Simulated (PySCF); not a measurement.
Record of a relaxation.

Species: C₃H₁₀AlN.
Atom-mapped SMILES: `[CH2:1]=[CH:2][CH2:3][AlH2-:4][NH3+:5]` (hydrogens: H6, H7 on C1; H8 on C2; H9, H10 on C3; H11, H12 on Al4; H13, H14, H15 on N5)
Bond orders are those of one Lewis drawing.

Method: PBE0-D3(BJ)/def2-SVP geometry optimisation, gas phase (PySCF 2.14.0); density fitting, grid level 1; the optimiser is geomeTRIC in internal coordinates, started from a GFN2-xTB structure with every atom displaced at random (about 0.01 Å). 11 of its 15 geometries are shown. The frame can shift and turn from step to step; on so coarse a grid that alone can change the energy by a few meV, and forces under 0.02 eV/Å are noise.

Step 0: E = -11346.9096 eV, largest atomic force 3.195 eV/Å
```
atom  x, y, z in Å  |  force x, y, z in eV/Å
C1     -1.644    0.964   -0.240   -1.371   2.885  -0.093
C2     -1.094   -0.072   -0.820    1.147  -1.809  -0.519
C3     -0.630   -1.271   -0.116    0.395   0.022   0.799
Al4     1.322   -1.074    0.628   -1.508   0.441   0.102
N5      1.234    0.961    0.866   -0.625  -0.151   0.569
H6     -1.964    1.863   -0.813    0.238  -0.490   0.223
H7     -1.919    0.989    0.803   -0.126  -0.184   0.634
H8     -0.866   -0.024   -1.887   -0.023   0.052  -0.260
H9     -1.242   -1.450    0.795    0.170   0.021  -0.204
H10    -0.709   -2.148   -0.747    0.073  -0.556  -0.312
H11     2.499   -1.223   -0.317    0.930  -0.192  -0.877
H12     1.505   -1.505    2.124   -0.005  -0.263   0.483
H13     1.926    1.481    0.352    0.438   0.306  -0.262
H14     0.299    1.235    0.495    0.182  -0.009  -0.019
H15     1.269    1.257    1.848    0.085  -0.074  -0.265
```

Step 1: E = -11347.0986 eV, largest atomic force 0.419 eV/Å
```
atom  x, y, z in Å  |  force x, y, z in eV/Å
C1     -1.668    1.089   -0.222    0.226  -0.244   0.052
C2     -1.090   -0.002   -0.773   -0.115   0.098   0.036
C3     -0.714   -1.248   -0.084    0.147   0.006  -0.335
Al4     1.215   -1.118    0.556    0.159  -0.093  -0.093
N5      1.311    0.899    0.908    0.055   0.068  -0.027
H6     -1.856    1.986   -0.809   -0.092   0.123  -0.082
H7     -1.998    1.088    0.824   -0.059   0.008  -0.032
H8     -0.809    0.075   -1.834    0.032  -0.029   0.032
H9     -1.366   -1.447    0.777    0.006  -0.013   0.200
H10    -0.767   -2.120   -0.763   -0.003   0.104   0.056
H11     2.408   -1.311   -0.551   -0.342   0.038   0.239
H12     1.430   -1.696    2.050    0.041   0.024  -0.118
H13     2.040    1.384    0.381   -0.011  -0.082   0.043
H14     0.406    1.306    0.611   -0.006  -0.068   0.025
H15     1.460    1.098    1.897   -0.038   0.061   0.003
```

Step 3: E = -11347.1152 eV, largest atomic force 0.258 eV/Å
```
atom  x, y, z in Å  |  force x, y, z in eV/Å
C1     -1.654    1.084   -0.221   -0.086   0.171  -0.172
C2     -1.068    0.008   -0.783   -0.042  -0.070   0.202
C3     -0.700   -1.233   -0.084   -0.022  -0.069  -0.062
Al4     1.211   -1.121    0.565   -0.005   0.012   0.027
N5      1.304    0.896    0.915    0.052  -0.028   0.090
H6     -1.866    1.983   -0.806    0.000  -0.010   0.038
H7     -2.031    1.058    0.809    0.023  -0.008  -0.009
H8     -0.761    0.085   -1.837    0.002   0.010   0.028
H9     -1.339   -1.422    0.797    0.025   0.038  -0.053
H10    -0.760   -2.103   -0.755   -0.004  -0.061   0.004
H11     2.334   -1.317   -0.556    0.070   0.003  -0.063
H12     1.462   -1.708    2.036    0.016  -0.028   0.020
H13     2.032    1.368    0.378    0.022   0.001  -0.004
H14     0.394    1.282    0.610   -0.039   0.014  -0.035
H15     1.446    1.123    1.899   -0.012   0.023  -0.012
```

Step 4: E = -11347.1196 eV, largest atomic force 0.062 eV/Å
```
atom  x, y, z in Å  |  force x, y, z in eV/Å
C1     -1.665    1.095   -0.233   -0.047   0.013  -0.014
C2     -1.076    0.007   -0.771    0.007  -0.025   0.002
C3     -0.700   -1.236   -0.080   -0.038   0.011  -0.002
Al4     1.218   -1.124    0.561   -0.014   0.013   0.024
N5      1.308    0.892    0.923    0.016  -0.015   0.058
H6     -1.874    1.985   -0.831    0.012  -0.009   0.002
H7     -2.045    1.086    0.796    0.012   0.001   0.007
H8     -0.769    0.078   -1.825    0.009   0.010  -0.002
H9     -1.333   -1.430    0.802    0.012   0.018  -0.009
H10    -0.759   -2.104   -0.755   -0.011  -0.024   0.007
H11     2.342   -1.309   -0.563    0.039   0.004  -0.047
H12     1.474   -1.720    2.029    0.013  -0.025   0.007
H13     2.034    1.368    0.387    0.013  -0.003   0.000
H14     0.397    1.278    0.621   -0.009   0.011  -0.027
H15     1.452    1.116    1.908   -0.015   0.020  -0.006
```

Step 6: E = -11347.1235 eV, largest atomic force 0.075 eV/Å
```
atom  x, y, z in Å  |  force x, y, z in eV/Å
C1     -1.677    1.094   -0.254    0.024  -0.016   0.045
C2     -1.081    0.002   -0.774    0.041   0.016  -0.061
C3     -0.700   -1.233   -0.073    0.041  -0.010   0.028
Al4     1.229   -1.124    0.550   -0.011   0.008   0.017
N5      1.303    0.890    0.949   -0.031  -0.001  -0.053
H6     -1.879    1.979   -0.863   -0.001  -0.001  -0.011
H7     -2.052    1.104    0.777   -0.015  -0.007  -0.003
H8     -0.767    0.065   -1.826   -0.015  -0.005  -0.003
H9     -1.317   -1.412    0.823   -0.019   0.006   0.011
H10    -0.773   -2.113   -0.732   -0.007   0.007   0.014
H11     2.354   -1.271   -0.588   -0.027   0.021  -0.002
H12     1.507   -1.762    1.999    0.002  -0.004  -0.021
H13     2.043    1.365    0.432    0.010  -0.002   0.020
H14     0.400    1.273    0.613    0.023  -0.003   0.007
H15     1.412    1.125    1.935   -0.015  -0.010   0.011
```

Step 7: E = -11347.1262 eV, largest atomic force 0.096 eV/Å
```
atom  x, y, z in Å  |  force x, y, z in eV/Å
C1     -1.677    1.092   -0.273    0.044  -0.010   0.029
C2     -1.078   -0.005   -0.780    0.027   0.016  -0.046
C3     -0.697   -1.229   -0.062    0.051  -0.032   0.039
Al4     1.238   -1.121    0.539    0.002   0.006   0.007
N5      1.291    0.888    0.973   -0.024   0.009  -0.092
H6     -1.873    1.970   -0.893   -0.014   0.009  -0.005
H7     -2.056    1.113    0.756   -0.012  -0.007  -0.005
H8     -0.761    0.047   -1.832   -0.015  -0.008   0.000
H9     -1.302   -1.388    0.846   -0.034   0.006   0.004
H10    -0.785   -2.122   -0.703    0.000   0.011   0.011
H11     2.350   -1.225   -0.619   -0.043   0.025   0.015
H12     1.543   -1.798    1.964   -0.001   0.007  -0.020
H13     2.045    1.365    0.479    0.006   0.003   0.029
H14     0.398    1.269    0.609    0.024  -0.004   0.016
H15     1.368    1.126    1.962   -0.012  -0.031   0.017
```

Step 8: E = -11347.1299 eV, largest atomic force 0.104 eV/Å
```
atom  x, y, z in Å  |  force x, y, z in eV/Å
C1     -1.668    1.088   -0.308    0.047   0.001   0.021
C2     -1.071   -0.021   -0.792   -0.006   0.037  -0.018
C3     -0.693   -1.226   -0.041    0.038  -0.053   0.040
Al4     1.250   -1.111    0.518    0.013   0.001  -0.015
N5      1.268    0.884    1.015    0.005   0.027  -0.100
H6     -1.863    1.956   -0.943   -0.006  -0.003  -0.011
H7     -2.045    1.127    0.721   -0.015  -0.001   0.002
H8     -0.756    0.004   -1.846   -0.012  -0.012   0.002
H9     -1.284   -1.346    0.883   -0.036   0.005  -0.013
H10    -0.805   -2.140   -0.648    0.009   0.009   0.002
H11     2.330   -1.134   -0.676   -0.044   0.017   0.030
H12     1.607   -1.848    1.898    0.002   0.018  -0.004
H13     2.046    1.370    0.568   -0.002   0.010   0.033
H14     0.395    1.268    0.611    0.018  -0.006   0.013
H15     1.292    1.110    2.009   -0.011  -0.052   0.018
```

Step 10: E = -11347.1347 eV, largest atomic force 0.042 eV/Å
```
atom  x, y, z in Å  |  force x, y, z in eV/Å
C1     -1.637    1.085   -0.351   -0.009   0.004  -0.001
C2     -1.065   -0.049   -0.807   -0.018   0.018   0.025
C3     -0.694   -1.231   -0.014   -0.033  -0.007   0.002
Al4     1.259   -1.088    0.485    0.001  -0.001  -0.017
N5      1.241    0.879    1.060    0.037   0.018   0.005
H6     -1.832    1.935   -1.009    0.006  -0.014  -0.011
H7     -2.010    1.157    0.678    0.004   0.009   0.008
H8     -0.765   -0.067   -1.865    0.008  -0.001   0.001
H9     -1.279   -1.305    0.919    0.006  -0.005  -0.011
H10    -0.825   -2.166   -0.582    0.011  -0.002  -0.012
H11     2.282   -1.012   -0.751    0.000  -0.019  -0.004
H12     1.692   -1.872    1.815    0.014   0.013   0.016
H13     2.044    1.392    0.697    0.000   0.008   0.015
H14     0.392    1.281    0.626   -0.009   0.000  -0.014
H15     1.198    1.043    2.066   -0.017  -0.020  -0.002
```

Step 11: E = -11347.1357 eV, largest atomic force 0.041 eV/Å
```
atom  x, y, z in Å  |  force x, y, z in eV/Å
C1     -1.630    1.088   -0.353   -0.016   0.001  -0.018
C2     -1.066   -0.052   -0.805   -0.003  -0.017   0.021
C3     -0.695   -1.234   -0.011   -0.035   0.021   0.001
Al4     1.260   -1.085    0.479   -0.003  -0.002  -0.004
N5      1.238    0.879    1.062    0.025   0.002   0.020
H6     -1.824    1.930   -1.022    0.002   0.005   0.009
H7     -1.999    1.172    0.677    0.004   0.002  -0.003
H8     -0.771   -0.076   -1.863    0.003   0.003  -0.001
H9     -1.283   -1.309    0.921    0.014  -0.009  -0.001
H10    -0.825   -2.169   -0.580    0.007   0.001  -0.010
H11     2.275   -1.007   -0.762    0.008  -0.021  -0.015
H12     1.704   -1.861    1.811    0.011   0.006   0.009
H13     2.044    1.401    0.718    0.005   0.003   0.011
H14     0.392    1.283    0.626   -0.009   0.003  -0.015
H15     1.183    1.022    2.071   -0.015   0.001  -0.004
```

Step 13: E = -11347.1374 eV, largest atomic force 0.028 eV/Å
```
atom  x, y, z in Å  |  force x, y, z in eV/Å
C1     -1.633    1.089   -0.359   -0.002  -0.003   0.008
C2     -1.069   -0.053   -0.802    0.004  -0.001  -0.010
C3     -0.696   -1.233   -0.006    0.013   0.018   0.003
Al4     1.265   -1.083    0.471   -0.007  -0.004   0.015
N5      1.239    0.878    1.065   -0.007  -0.011  -0.025
H6     -1.826    1.928   -1.032    0.002   0.001  -0.002
H7     -1.998    1.183    0.671    0.000  -0.004  -0.002
H8     -0.773   -0.083   -1.861   -0.003   0.000  -0.001
H9     -1.280   -1.308    0.927    0.002  -0.008   0.007
H10    -0.822   -2.169   -0.575   -0.004   0.004  -0.002
H11     2.270   -1.019   -0.779    0.000  -0.001  -0.004
H12     1.724   -1.846    1.806   -0.001  -0.001  -0.005
H13     2.061    1.407    0.775    0.006  -0.003   0.007
H14     0.414    1.291    0.595    0.005  -0.001   0.010
H15     1.129    1.000    2.072   -0.009   0.013   0.001
```

Step 14: E = -11347.1377 eV, largest atomic force 0.021 eV/Å
```
atom  x, y, z in Å  |  force x, y, z in eV/Å
C1     -1.635    1.089   -0.358    0.002  -0.001   0.005
C2     -1.068   -0.052   -0.802   -0.001   0.002  -0.007
C3     -0.696   -1.231   -0.006    0.014   0.005   0.003
Al4     1.265   -1.084    0.471   -0.003  -0.002   0.012
N5      1.239    0.878    1.063   -0.003  -0.007  -0.020
H6     -1.828    1.928   -1.030   -0.001   0.000  -0.002
H7     -2.001    1.181    0.672    0.001  -0.001   0.000
H8     -0.772   -0.080   -1.861   -0.002  -0.001  -0.001
H9     -1.277   -1.307    0.929   -0.002  -0.005   0.003
H10    -0.822   -2.167   -0.574   -0.004   0.002  -0.001
H11     2.271   -1.024   -0.779   -0.002   0.003  -0.001
H12     1.725   -1.846    1.807   -0.002  -0.001  -0.004
H13     2.068    1.404    0.786    0.004  -0.003   0.004
H14     0.422    1.292    0.582    0.002   0.000   0.008
H15     1.114    1.002    2.068   -0.004   0.007   0.002
```

Task: Summarise the path.

Result: The energy falls by 0.2281 eV from step 0 to step 14; nine tenths of that is first reached at step 2. It rises by more than 0.2 meV at step 3. The largest force goes from 3.195 to 0.021 eV/Å. Among the bonds Al4–H11 changes most, from 1.518 to 1.606 Å; the atoms move by 0.275 Å rms after alignment.

Task: Follow the three bonds and two angles with the largest change from start to end.

Result: 
```
step  E above end (eV)  largest force (eV/Å)  Al4–H11 (Å)  C3–Al4 (Å)  C1=C2 (Å)  Al4–C3–H9 (°)  C2–C3–Al4 (°)
   0            0.2281                 3.195        1.518       2.098      1.309          103.7          112.9
   1            0.0391                 0.419        1.640       2.037      1.352          109.1          109.6
   2            0.0219                 0.113        1.613       2.027      1.350          108.0          110.1
   3            0.0224                 0.258        1.599       2.022      1.348          107.4          110.0
   4            0.0181                 0.062        1.601       2.025      1.349          107.4          110.2
   5            0.0167                 0.032        1.604       2.029      1.349          107.3          110.4
   6            0.0142                 0.075        1.607       2.030      1.349          106.9          110.4
   7            0.0114                 0.096        1.609       2.029      1.349          106.7          110.3
   8            0.0078                 0.104        1.610       2.025      1.349          106.7          109.9
   9            0.0052                 0.071        1.609       2.022      1.349          107.2          109.3
  10            0.0030                 0.042        1.606       2.021      1.349          108.0          108.7
  11            0.0019                 0.041        1.605       2.021      1.349          108.4          108.4
  12            0.0010                 0.032        1.605       2.023      1.349          108.5          108.2
  13            0.0002                 0.028        1.605       2.024      1.349          108.5          108.3
  14            0.0000                 0.021        1.606       2.024      1.349          108.5          108.3
```

The cost below is that of the whole optimisation. The run took 76 s on Arm Neoverse V1, one thread, no GPU, shared host with 32 logical CPUs at a one-minute load of 11, and the process peaked at 0.58 GiB of memory.
